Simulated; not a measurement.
**Question.** Name a neutral molecule of C, Cl, O, S, Sn and H with zero-point energy (PBE0-D4/def2-TZVP) between 144 and 160 kJ/mol and HOMO–LUMO gap (PBE/def2-TZVPP) between 3.85 and 4.15 eV (PBE0-D4/def2-TZVP geometry).

**Answer.** `C[O][SnH]([SH])[Cl]` (154.7 kJ/mol, 4.11 eV). Other molecules can fit too; these were computed, each in one conformer that needn't be the lowest.

Wall-clock times of runs on this molecule (10 atoms): PBE0-D4/def2-TZVPP single point, 2.8 s; PBE0-D4/def2-TZVP vibrational analysis, 2.4 min. They ran on 4 threads (processor not recorded). The program was a development build.
